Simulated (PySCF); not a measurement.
H$_{2}$AlCl$_{2}$FO, singlet, at a GFN2-xTB geometry (such geometries of metal compounds can be far from the true shape).

PySCF was given this input:
```python
from pyscf import gto, scf, mcscf, mrpt
import numpy

mol = gto.M(
    atom='''
Al    0.25641555   -0.00623480   -0.02460383
F     1.73776072   -0.77934312   -0.06565176
Cl   -0.16802856    0.99881769    1.69976272
Cl   -0.52108682    0.50191084   -1.84144997
O    -0.72988078   -1.73315134    0.31628197
H    -0.64895841   -2.16110051    1.17548514
H    -0.77028282   -2.39093341   -0.38634190
''',
    basis='6-31g',
    verbose=4,
)

mf = scf.RHF(mol)
mf.kernel()
mc = mcscf.CASCI(mf, 3, 4)
mc.fix_spin_(ss=0.0)
mc.kernel()
occ = numpy.linalg.eigvalsh(mc.fcisolver.make_rdm1(mc.ci, mc.ncas, mc.nelecas))[::-1]
ss = mc.fcisolver.spin_square(mc.ci, mc.ncas, mc.nelecas)[0]
print('natural occupations', occ.round(4), ' <S^2>', round(ss, 4))
e2 = mrpt.NEVPT(mc).kernel()
print('E(NEVPT2) = %.10f' % (mc.e_tot + e2))
```

Task: Give the SCF-reference HOMO-LUMO gap at the level CASCI(4,3)+NEVPT2/6-31G (PySCF).

Result: 15.13 eV

Task: What is the computed number of basis functions (CASCI(4,3)+NEVPT2/6-31G)?

Result: 61

Task: Predict the SCF-reference HOMO energy from CASCI(4,3)+NEVPT2/6-31G.

Result: -12.59 eV

Task: Estimate the NEVPT2 correction that CASCI(4,3)+NEVPT2/6-31G returns for this input.

Result: -0.3711 Eh

Task: What is the computed total energy (CASCI(4,3)+NEVPT2/6-31G)?

Result: -1336.8397 Eh

Task: Estimate the natural occupations of the active orbitals that CASCI(4,3)+NEVPT2/6-31G returns for this input.

Result: 2.00, 2.00, 0.00
